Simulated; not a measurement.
`C[CH]1[SiH2][GeH2]1` and `N[CH]1[SiH2][GeH2]1` differ in one atom or group.

PBE0-D4/def2-TZVP geometries, multiplicity 1. Each molecule was computed in one conformer, which needn't be the lowest.

Scalar relativity is left out up to krypton.

```
                                          property  `C[CH]1[SiH2][GeH2]1`
                 HOMO energy (PBE/def2-TZVPP) / eV                  -5.49
  size of the dipole moment (B3LYP/def2-TZVPP) / D                   0.54
                 LUMO energy (PBE/def2-TZVPP) / eV                  -1.07
             LUMO energy (ωB97M-V/def2-TZVPP) / eV                   1.44
              HOMO–LUMO gap (PBE0/def2-TZVPP) / eV                   6.22
size of the dipole moment (ωB97M-V/def2-TZVPP) / D                   0.49
```

(1) Give the same properties after the change, and the shifts. (An estimate is asked.)

Answers

(1) Computed: 
| property | `N[CH]1[SiH2][GeH2]1` | shift |
| --- | --- | --- |
| HOMO energy (PBE/def2-TZVPP) / eV | -5.02 | 0.47 |
| size of the dipole moment (B3LYP/def2-TZVPP) / D | 1.37 | 0.83 |
| LUMO energy (PBE/def2-TZVPP) / eV | -1.06 | 0.01 |
| LUMO energy (ωB97M-V/def2-TZVPP) / eV | 1.43 | -0.01 |
| HOMO–LUMO gap (PBE0/def2-TZVPP) / eV | 5.88 | -0.34 |
| size of the dipole moment (ωB97M-V/def2-TZVPP) / D | 1.33 | 0.84 |

Dipoles are sizes alone; their direction can turn.

B3LYP here is the variant with VWN-RPA as its local correlation; programs differ in this.

Positive LUMOs are unbound, so they and the gaps depend on the basis.

Wall times of runs on species here (11 to 12 atoms): PBE0-D4/def2-TZVPP single point (2 runs), 1.3 to 2.3 s each; wB97M-V/def2-TZVPP single point (2 runs), 4.4 to 7.5 s each; PBE0-D4/def2-TZVP relaxation (2 runs), 13 to 18 s each. They ran on 4 threads of AMD EPYC 9R45 or Intel Xeon 6975P-C. The hosts were shared, and the program was a development build.
